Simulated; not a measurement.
Reactions of C$_{2}$H$_{9}$BSi, SMILES `CB(C)[SiH3]`.

Calculated with an electronic-structure code (gas phase, PBE0-D4/def2-TZVP geometries, no zero-point term in ΔE). CCSD(T)/CBS is the MP2 limit (def2-TZVPP, def2-QZVPP) plus CCSD(T) − MP2 in def2-TZVPP, frozen cores. This one scheme is used for every species. def2 core potentials past Kr. For Se, Sn outer-core shells are correlated without core-valence functions, which leaves a few kJ/mol of doubt a bond. Scalar relativity is left out up to krypton. Each species was taken in one conformer, which may not be the lowest.

Question: Order these by ΔE at CCSD(T)/CBS, lowest first. (Estimate.)
A. `CB(C)[SiH3]` + H₂O → `CB(C)O` + SiH₄
B. `CB(C)[SiH3]` + `O=CO` → `CB(C)OC=O` + SiH₄
C. `CB(C)[SiH3]` + `[SnH4]` → `C[B]([SiH3])[SnH3]` + CH₄
D. `CB(C)[SiH3]` + `NC[SeH]` → `CNC[SeH]` + `CB[SiH3]`
E. `CB(C)[SiH3]` + `C[SiH2][NH][AlH2]` → `C[SiH]([SiH3])[NH][AlH2]` + `CBC`
F. `CB(C)[SiH3]` + `N[SiH3]` → `CB(C)N[SiH3]` + SiH₄
G. `CB(C)[SiH3]` + `N[SiH](O)S` → `CS[SiH](N)O` + `CB[SiH3]`
H. `CB(C)[SiH3]` → `CBC` + `[SiH2]`

Answer: A (-161.0 kJ/mol), F (-152.0 kJ/mol), B (-132.7 kJ/mol), E (-15.5 kJ/mol), C (-4.9 kJ/mol), G (+64.4 kJ/mol), D (+76.8 kJ/mol), H (+217.0 kJ/mol).

Largest T1 diagnostic: 0.016, for `O=CO`.

Wall times of runs on species here: PBE0-D4/def2-TZVP vibrational analysis (15 runs), 0.8 s to 4.8 min each. They ran on 2 to 4 threads of various AMD EPYC and Arm Neoverse processors (where recorded). Some shared hosts; development build.
